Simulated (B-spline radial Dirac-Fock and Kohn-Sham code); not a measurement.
# Binding energies of Rn⁵¹⁺

System: radon as Rn⁵¹⁺, configuration 1s2 2s2 2p6 3s2 3p6 3d10 4s2 4p5; nuclear rms radius 5.6915 fm (A = 222).

Calculated with an atomic code on a B-spline grid, using Dirac-Fock (average of configuration) total-energy differences with a finite nucleus, the Breit interaction including its frequency dependence, and self-energy and vacuum-polarisation corrections. No correlation. Energies are counted from the vacuum level. Subshells whose hole state is unreliable or did not converge are left out.

All terms are in eV, carry their sign (relaxation lowers the binding energy) and add up to the binding energy; ⟨r⟩ is the mean radius of the orbital in the initial state.

```csv
subshell,−ε (Koopmans),relaxation,Breit,QED,binding energy,⟨r⟩ (bohr)
1s,101820.2,-61.44,-382.49,-201.81,101174.5,0.015
2s,20921.1,-23.91,-46.93,-32.07,20818.2,0.062
2p1/2,20206.3,-28.76,-76.15,-1.56,20099.8,0.051
3s,7145.5,-5.23,-10.09,-7.78,7122.4,0.160
3p1/2,6830.2,-6.06,-16.30,-0.60,6807.3,0.151
3d3/2,5681.0,-6.74,-7.55,0.55,5667.2,0.144
3d5/2,5544.0,-6.23,-5.16,0.20,5532.8,0.149
4s,3375.7,-0.65,-3.31,-2.54,3369.2,0.322
4p,3087.5,-0.65,-3.62,-0.30,3083.0,0.340
```

For the deepest level, K (1s), the Breit terms make up -0.378 % of the binding energy, QED -0.199 % and orbital relaxation -0.061 %.

Going to the tabulated ground configuration of the next ion removes an electron from N2,3 (4p), computed at 3083.0 eV. NIST lists 3010 ± 4 eV as the ionisation energy of this species (theoretical), -72.97 eV from the computed value. Where a p, d or f shell is open in either ion the computed value averages over both j values and all terms, while the table refers to the lowest levels; that difference holds spin-orbit splitting (largest in heavy or highly charged ions), term energies where several electrons share open shells, and correlation, and it can reach 10 % or more.
